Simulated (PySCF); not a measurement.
Compound: C3H11FSi2.
Bonds: F1–C2, C2–Si3, Si3–C4, C4–C5, C5–Si6. Hydrogens: H7, H8 on C2; H9, H10 on Si3; H11, H12 on C4; H13, H14 on C5; H15, H16, H17 on Si6.

The same species was optimised twice, with GFN2-xTB and with PBE0-D3(BJ)/def2-SVP (PySCF), and the same property calculations (PySCF, gas phase) were run on both structures.

```
       coordinate  GFN2-xTB  PBE0-D3(BJ)/def2-SVP  change
       C2–Si3 (Å)     1.919                 1.902  -0.017
       Si3–C4 (Å)     1.899                 1.883  -0.016
       C5–Si6 (Å)     1.903                 1.889  -0.014
        C4–C5 (Å)     1.530                 1.534  +0.004
        F1–C2 (Å)     1.382                 1.384  +0.002
    F1–C2–Si3 (°)     110.2                 108.8    -1.4
    Si3–C4–C5 (°)     112.8                 114.0    +1.2
    C4–C5–Si6 (°)     112.5                 113.5    +1.0
    C2–Si3–C4 (°)     108.6                 109.6    +1.0
 F1–C2–Si3–C4 (°)       -55                   -55       0
 C2–Si3–C4–C5 (°)       180                   176      -4
Si3–C4–C5–Si6 (°)      -179                  -179       0
```

Rotational constants: A = 5170, B = 744.0, C = 678.3 MHz (GFN2-xTB) against A = 5202, B = 746.3, C = 682.0 MHz (PBE0-D3(BJ)/def2-SVP). Point groups within 0.08 Å: C1 and C1.

On the GFN2-xTB structure: lowest singlet, TDDFT (eV) 6.79 [B3LYP/def2-SVPD]; lowest triplet, Tamm–Dancoff (eV) 6.50 [B3LYP/def2-SVPD]; isotropic polarisability (au) 94.5 [B3LYP/def2-SVPD]; HOMO (eV) -7.68 [B3LYP/def2-SVPD]; LUMO (eV) -0.01 [B3LYP/def2-SVPD]; dipole (D) 1.62 [B3LYP/def2-SVPD]; HOMO (eV) -7.87 [PBE0/pcSseg-1]; LUMO (eV) 0.50 [PBE0/pcSseg-1]; dipole (D) 1.66 [PBE0/pcSseg-1]; GIAO shielding of F1 (ppm) 472.9 [PBE0/pcSseg-1]; GIAO shielding of C2 (ppm) 108.6 [PBE0/pcSseg-1]; GIAO shielding of Si3 (ppm) 389.1 [PBE0/pcSseg-1]; GIAO shielding of C4 (ppm) 178.9 [PBE0/pcSseg-1]; GIAO shielding of C5 (ppm) 181.2 [PBE0/pcSseg-1]; GIAO shielding of Si6 (ppm) 415.5 [PBE0/pcSseg-1].

Problem. What do these properties become on the PBE0-D3(BJ)/def2-SVP structure?

Solution. 
```
                                    property            level  on GFN2-xTB  on PBE0-D3(BJ)/def2-SVP  change
                  lowest singlet, TDDFT (eV)  B3LYP/def2-SVPD         6.79                     6.87   +0.08
           lowest triplet, Tamm–Dancoff (eV)  B3LYP/def2-SVPD         6.50                     6.61   +0.11
               isotropic polarisability (au)  B3LYP/def2-SVPD         94.5                     96.3    +1.8
                                   HOMO (eV)  B3LYP/def2-SVPD        -7.68                    -7.75   -0.07
                                   LUMO (eV)  B3LYP/def2-SVPD        -0.01                     0.01   +0.02
                                  dipole (D)  B3LYP/def2-SVPD         1.62                     1.62    0.00
energy, GFN2-xTB geometry as zero (kcal/mol)  B3LYP/def2-SVPD          0.0                     -1.8    -1.8
                                   HOMO (eV)    PBE0/pcSseg-1        -7.87                    -7.96   -0.09
                                   LUMO (eV)    PBE0/pcSseg-1         0.50                     0.56   +0.06
                                  dipole (D)    PBE0/pcSseg-1         1.66                     1.68   +0.02
energy, GFN2-xTB geometry as zero (kcal/mol)    PBE0/pcSseg-1          0.0                     -1.8    -1.8
                  GIAO shielding of F1 (ppm)    PBE0/pcSseg-1        472.9                    471.0    -1.9
                  GIAO shielding of C2 (ppm)    PBE0/pcSseg-1        108.6                    108.8    +0.2
                 GIAO shielding of Si3 (ppm)    PBE0/pcSseg-1        389.1                    385.4    -3.7
                  GIAO shielding of C4 (ppm)    PBE0/pcSseg-1        178.9                    179.3    +0.4
                  GIAO shielding of C5 (ppm)    PBE0/pcSseg-1        181.2                    180.7    -0.5
                 GIAO shielding of Si6 (ppm)    PBE0/pcSseg-1        415.5                    411.7    -3.8
```

The heavy atoms differ by 0.027 Å rms after alignment. Among bonds between heavy atoms C2–Si3 and Si3–C4 change most and about equally (-0.017 to -0.016 Å). Changes are differences of the printed values. Neither structure is proved a minimum here.

Conformer computed: `[F:1][CH2:2][SiH2:3][CH2:4][CH2:5][SiH3:6]`: F1–C2–Si3–C4 -55°, C2–Si3–C4–C5 176°, Si3–C4–C5–Si6 -179°.

Wall time of the runs with 17 atoms in the input: PBE0/pcSseg-1 NMR shielding (2 runs), 20 to 25 s each; PBE0-D3(BJ)/def2-SVP geometry optimisation, 44 s; TDDFT B3LYP/def2-SVPD (2 runs), 51 s to 1.7 min each. They ran on one thread of Arm Neoverse V1 (where recorded). Each time covers all that its run computed. Some hosts were shared, so the times are rough.
